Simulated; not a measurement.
Species: Cm1.5+. Configuration: [Xe] 4f14 5d10 5f7 6s1.5 6p6 7s2 (fractional occupations, a model configuration). Method: Dirac Kohn-Sham, PBEsol, spin-unpolarised, spherical densities, finite nucleus; open shells fill j = l - 1/2 first; Fermi nuclear charge, rms radius 5.8153 fm; computed with a radial shooting solver on a logarithmic mesh with Libxc functionals. Some entries of the table are withheld. Estimate them.

orbital  occ.  eigenvalue (hartree)  r(max) (bohr)  <1/r> (bohr^-1)
1s1/2       2             -4716.250       0.007514            132.3
2s1/2       2             -895.9222        0.04548            33.80
2p1/2       2             -866.4039        0.03202            33.82
2p3/2       4             -692.3360        0.04148            23.94
3s1/2       2             -229.7156            (1)            12.24
3p1/2       2             -215.9907         0.1187            12.16
3p3/2       4             -175.4398         0.1374            9.545
3d3/2       4             -153.5776         0.1052            9.450
3d5/2       6             -145.5503         0.1102            8.945
4s1/2       2             -60.42863         0.2856            5.255
4p1/2       2             -54.11095         0.2810            5.150
4p3/2       4             -43.30840         0.3168            4.250
4d3/2       4             -33.23086         0.3038            4.075
4d5/2       6             -31.27289         0.3139            3.897
4f5/2       6             -17.99904         0.2642            3.647
4f7/2       8             -17.47036         0.2685            3.580
5s1/2       2             -14.16024         0.5865            2.365
5p1/2       2             -11.61612         0.6005            2.254
5p3/2       4              -8.92141         0.6732            1.914
5d3/2       4              -5.17749         0.7193            1.695
5d5/2       6              -4.77509         0.7426            1.626
6s1/2     1.5              -2.55295          1.233            1.001
6p1/2       2              -1.79076          1.335           0.8930
6p3/2       4              -1.33878          1.531           0.7508
5f5/2       6              -0.78077         0.9099            1.120
5f7/2       1              -0.72819         0.9278            1.090
7s1/2       2                   (2)          2.967           0.3841

Answer. 
(1) 3s1/2 r(max) (bohr): 0.1286
(2) 7s1/2 eigenvalue (hartree): -0.52590

Timing: the calculation behind this took 0.23 s (wall time) on one thread (processor not recorded).
